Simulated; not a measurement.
Reactions of Cl₂H₄OSi₂, SMILES `Cl[SiH2]O[SiH2]Cl`.

Calculated with an electronic-structure code (gas phase, PBE0-D4/def2-TZVP geometries, no zero-point term in ΔE). CCSD(T)/CBS adds triple-zeta CCSD(T) − MP2 to the extrapolated MP2 energy (def2 sets, frozen cores). Double bonds are as drawn, so ΔE can hold a change between cis and trans. Functionals use def2-TZVPP. One conformer a species, not always the lowest.

| reaction | HF/CBS(def2) (kJ/mol) | PBE-D4 (kJ/mol) | CCSD/CBS(def2) (kJ/mol) | CCSD(T)/CBS(def2) (kJ/mol) |
| --- | --- | --- | --- | --- |
| `Cl[SiH2]O[SiH2]Cl` + `O/C=C/[SiH2]O` → `O/C=C/[SiH2]Cl` + `O[SiH2]O[SiH2]Cl` | -11 | -11 | -11 | -11 |
| `Cl[SiH2]O[SiH2]Cl` + `CCOC=O` → `O=COC[SiH2]Cl` + `CO[SiH2]Cl` | 213 | 180 | 203 | 201 |
| `Cl[SiH2]O[SiH2]Cl` + `CO[SiH](O)Cl` → `O[SiH2]O[SiH2]Cl` + `CO[SiH](Cl)Cl` | 8 | 2 | 4 | 3 |
| `Cl[SiH2]O[SiH2]Cl` + `C[Si](F)(F)Cl` → `F[Si](F)(Cl)[SiH2]Cl` + `CO[SiH2]Cl` | 260 | 216 | 251 | 248 |
| `Cl[SiH2]O[SiH2]Cl` + `CB1CN1` → `Cl[SiH2]B1CN1` + `CO[SiH2]Cl` | 238 | 204 | 229 | 226 |

Largest T1 diagnostic: 0.014, for `CCOC=O`.

Wall-clock times of runs on species here: PBE0-D4/def2-TZVP vibrational analysis (9 runs), 60 s to 4.7 min each. They ran on 2 to 4 threads of various Arm Neoverse and Intel Xeon processors (where recorded). Some shared hosts; development build.
